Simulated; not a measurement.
Reaction (ligand exchange at a Ge–O bond): `[OH][Ge]([F])([Cl])[Cl]` + tert-butylamine → `CC(C)(C)[NH][Ge]([F])([Cl])[Cl]` + H₂O

Program: an electronic-structure code. Geometries: PBE0-D4/def2-TZVP. ΔE: electronic, gas phase. CCSD(T)/CBS adds triple-zeta CCSD(T) − MP2 to the extrapolated MP2 energy (def2 sets, frozen cores). This one scheme is used for every species. DFT in def2-TZVPP. B3LYP here is the variant with VWN-RPA as its local correlation; programs differ in this. HSE06 is defined as in plane-wave codes. For Ge outer-core shells are correlated without core-valence functions, which leaves a few kJ/mol of doubt a bond. Scalar relativity is left out up to krypton. Each species was taken in one conformer, which may not be the lowest.

```csv
level,ΔE (kJ/mol),difference from CCSD(T)/CBS
B3LYP-D4,6.1,4.9
HSE06-D4,6.4,5.2
B2PLYP,16.9,15.7
r2SCAN,16.4,15.2
B3LYP,24.9,23.7
r2SCAN0,14.9,13.7
BHLYP,22.9,21.7
LC-ωPBE,15.4,14.2
HF/def2-SVP,19.0,17.8
MP2/def2-QZVPP,-0.7,-1.9
CCSD(T)/CBS,1.2,0
```

Largest T1 diagnostic among the species: 0.011.

At CCSD(T), def2-SVP lies +6.0 kJ/mol from the extrapolated value and def2-TZVPP +4.1 kJ/mol. The D4 term adds −18.8 kJ/mol with B3LYP and −11.4 kJ/mol with PBE0; it sums over pairs of atoms, weighted by their polarisabilities, and B3LYP, whose exchange is more repulsive, gets the larger term. From BLYP to BHLYP (50 % exact exchange), in def2-TZVPP and without D4, ΔE moves by −6.0 kJ/mol.

CCSD(T)/CBS has its own doubt, a few kJ/mol and more with outer-core shells, so smaller differences from it don't rank the levels.

Wall-clock times of runs on species here (3 to 19 atoms): CCSD(T)/def2-QZVPP single point, 1.4 s on 2 threads; CCSD(T)/def2-TZVPP single point (4 runs), 0.3 s to 10 min each on 2 to 6 threads, plus one NVIDIA H100 GPU for one of the runs. The processor was AMD EPYC 9R45 (where recorded). Some hosts and some GPUs were shared with other jobs. The program was a development build.
